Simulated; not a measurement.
Species: Os2+. Configuration: [Kr] 4d10 4f14 5s1.5 5p6 5d6 6d0.5 (fractional occupations, a model configuration).

All-electron calculation, scalar-relativistic Kohn-Sham, revPBE, spin-polarised, spherical densities, finite nucleus; open shells are filled with parallel spins first (spin-orbit coupling, left out, can overturn this in heavy ions); Fermi nuclear charge, rms radius 5.4126 fm. Program: a radial shooting solver on a logarithmic mesh with Libxc functionals.

Energy parts (eV):
part                       energy
total                  -469351.67
kinetic                 519996.83
electron-nucleus      -1161388.64
Hartree                 181235.72
exchange-correlation     -9195.58

Orbitals (lengths in bohr, moments of r in powers of bohr; <r^-3> diverges for s and p1/2; r(90%) holds 90 % of the orbital's charge):
[
 {"orbital": "1s up", "occ.": "1", "eigenvalue (eV)": "-73871.11", "<r^-3>": "-", "<r^2>": "0.0004335", "r(90%)": "0.0323", "<r>": "0.01774"},
 {"orbital": "1s down", "occ.": "1", "eigenvalue (eV)": "-73871.03", "<r^-3>": "-", "<r^2>": "0.0004335", "r(90%)": "0.0323", "<r>": "0.01774"},
 {"orbital": "2s up", "occ.": "1", "eigenvalue (eV)": "-12885.20", "<r^-3>": "-", "<r^2>": "0.006643", "r(90%)": "0.116", "<r>": "0.07490"},
 {"orbital": "2s down", "occ.": "1", "eigenvalue (eV)": "-12884.89", "<r^-3>": "-", "<r^2>": "0.006643", "r(90%)": "0.116", "<r>": "0.07490"},
 {"orbital": "2p up", "occ.": "3", "eigenvalue (eV)": "-11225.25", "<r^-3>": "21890", "<r^2>": "0.005532", "r(90%)": "0.110", "<r>": "0.06728"},
 {"orbital": "2p down", "occ.": "3", "eigenvalue (eV)": "-11224.99", "<r^-3>": "21900", "<r^2>": "0.005532", "r(90%)": "0.110", "<r>": "0.06728"},
 {"orbital": "3s up", "occ.": "1", "eigenvalue (eV)": "-3016.073", "<r^-3>": "-", "<r^2>": "0.04299", "r(90%)": "0.284", "<r>": "0.1939"},
 {"orbital": "3s down", "occ.": "1", "eigenvalue (eV)": "-3015.941", "<r^-3>": "-", "<r^2>": "0.04299", "r(90%)": "0.284", "<r>": "0.1939"},
 {"orbital": "3p up", "occ.": "3", "eigenvalue (eV)": "-2528.437", "<r^-3>": "4934", "<r^2>": "0.04388", "r(90%)": "0.291", "<r>": "0.1945"},
 {"orbital": "3p down", "occ.": "3", "eigenvalue (eV)": "-2528.292", "<r^-3>": "4934", "<r^2>": "0.04388", "r(90%)": "0.291", "<r>": "0.1945"},
 {"orbital": "3d up", "occ.": "5", "eigenvalue (eV)": "-1983.068", "<r^-3>": "625.9", "<r^2>": "0.03637", "r(90%)": "0.273", "<r>": "0.1762"},
 {"orbital": "3d down", "occ.": "5", "eigenvalue (eV)": "-1982.840", "<r^-3>": "625.9", "<r^2>": "0.03637", "r(90%)": "0.273", "<r>": "0.1762"},
 {"orbital": "4s up", "occ.": "1", "eigenvalue (eV)": "-654.5962", "<r^-3>": "-", "<r^2>": "0.2105", "r(90%)": "0.619", "<r>": "0.4318"},
 {"orbital": "4s down", "occ.": "1", "eigenvalue (eV)": "-654.2726", "<r^-3>": "-", "<r^2>": "0.2105", "r(90%)": "0.619", "<r>": "0.4319"},
 {"orbital": "4p up", "occ.": "3", "eigenvalue (eV)": "-494.6000", "<r^-3>": "1162", "<r^2>": "0.2399", "r(90%)": "0.667", "<r>": "0.4594"},
 {"orbital": "4p down", "occ.": "3", "eigenvalue (eV)": "-494.2862", "<r^-3>": "1162", "<r^2>": "0.2398", "r(90%)": "0.667", "<r>": "0.4593"},
 {"orbital": "4d up", "occ.": "5", "eigenvalue (eV)": "-295.7594", "<r^-3>": "127.2", "<r^2>": "0.2768", "r(90%)": "0.731", "<r>": "0.4890"},
 {"orbital": "4d down", "occ.": "5", "eigenvalue (eV)": "-295.3773", "<r^-3>": "127.3", "<r^2>": "0.2762", "r(90%)": "0.731", "<r>": "0.4886"},
 {"orbital": "5s up", "occ.": "1", "eigenvalue (eV)": "-114.5961", "<r^-3>": "-", "<r^2>": "1.134", "r(90%)": "1.44", "<r>": "1.005"},
 {"orbital": "5s down", "occ.": "0.5", "eigenvalue (eV)": "-112.0376", "<r^-3>": "-", "<r^2>": "1.121", "r(90%)": "1.43", "<r>": "0.9995"},
 {"orbital": "4f up", "occ.": "7", "eigenvalue (eV)": "-74.8575", "<r^-3>": "22.92", "<r^2>": "0.3823", "r(90%)": "0.910", "<r>": "0.5567"},
 {"orbital": "4f down", "occ.": "7", "eigenvalue (eV)": "-74.2130", "<r^-3>": "23.09", "<r^2>": "0.3760", "r(90%)": "0.901", "<r>": "0.5530"},
 {"orbital": "5p up", "occ.": "3", "eigenvalue (eV)": "-73.8422", "<r^-3>": "181.2", "<r^2>": "1.525", "r(90%)": "1.69", "<r>": "1.162"},
 {"orbital": "5p down", "occ.": "3", "eigenvalue (eV)": "-70.7837", "<r^-3>": "185.2", "<r^2>": "1.510", "r(90%)": "1.68", "<r>": "1.156"},
 {"orbital": "5d up", "occ.": "5", "eigenvalue (eV)": "-27.7836", "<r^-3>": "11.11", "<r^2>": "3.050", "r(90%)": "2.46", "<r>": "1.621"},
 {"orbital": "5d down", "occ.": "1", "eigenvalue (eV)": "-24.4778", "<r^-3>": "10.96", "<r^2>": "3.195", "r(90%)": "2.54", "<r>": "1.652"},
 {"orbital": "6d up", "occ.": "0.5", "eigenvalue (eV)": "-8.2846", "<r^-3>": "1.107", "<r^2>": "28.20", "r(90%)": "7.24", "<r>": "5.016"}
]

The highest occupied level is 6d up at -8.285 eV. Spin moment in Bohr magnetons: 5. The electron density at the nucleus is 1.79e+06 e/bohr^3 (large components only). The spin density at the nucleus is 530.7 e/bohr^3 (1s 1.5, 2s -1.5, 3s 0.5, 4s 2.6, 5s 527.6).

Time and hardware: the calculation behind this needed 0.3 s (wall time) on one thread of Arm Neoverse V2. The host was shared, so the time is rough.
